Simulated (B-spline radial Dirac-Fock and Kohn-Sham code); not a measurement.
Elastic electron scattering at 50 keV, Tl to Pu

Method: relativistic (Dirac) partial waves in the static field of the Dirac-Fock atom with Furness-McCarthy exchange, without polarisation or absorption potentials. Computed with an atomic code on a B-spline grid. σ_tr1 and σ_tr2 weight the cross section with 1 − P₁ and 1 − P₂ of cos θ; "backward" is the share scattered beyond 90°.

| Z | element | σ (a₀²) | σ_tr1 (a₀²) | σ_tr2 (a₀²) | backward (%) | dσ/dΩ at 90° (a₀²/sr) |
| --- | --- | --- | --- | --- | --- | --- |
| 81 | Tl | 1.22 | 0.0155 | 0.0319 | 0.25 | 0.000748 |
| 82 | Pb | 1.27 | 0.0158 | 0.0324 | 0.25 | 0.000764 |
| 83 | Bi | 1.31 | 0.0161 | 0.0329 | 0.25 | 0.000780 |
| 84 | Po | 1.35 | 0.0165 | 0.0334 | 0.25 | 0.000796 |
| 85 | At | 1.38 | 0.0168 | 0.0339 | 0.25 | 0.000811 |
| 86 | Rn | 1.41 | 0.0171 | 0.0344 | 0.26 | 0.000826 |
| 87 | Fr | 1.55 | 0.0174 | 0.0349 | 0.24 | 0.000840 |
| 88 | Ra | 1.66 | 0.0178 | 0.0355 | 0.23 | 0.000854 |
| 89 | Ac | 1.73 | 0.0181 | 0.0360 | 0.23 | 0.000867 |
| 90 | Th | 1.77 | 0.0184 | 0.0365 | 0.23 | 0.000880 |
| 91 | Pa | 1.73 | 0.0187 | 0.0370 | 0.24 | 0.000893 |
| 92 | U | 1.72 | 0.0191 | 0.0375 | 0.25 | 0.000905 |
| 93 | Np | 1.71 | 0.0194 | 0.0379 | 0.26 | 0.000916 |
| 94 | Pu | 1.66 | 0.0197 | 0.0384 | 0.27 | 0.000926 |
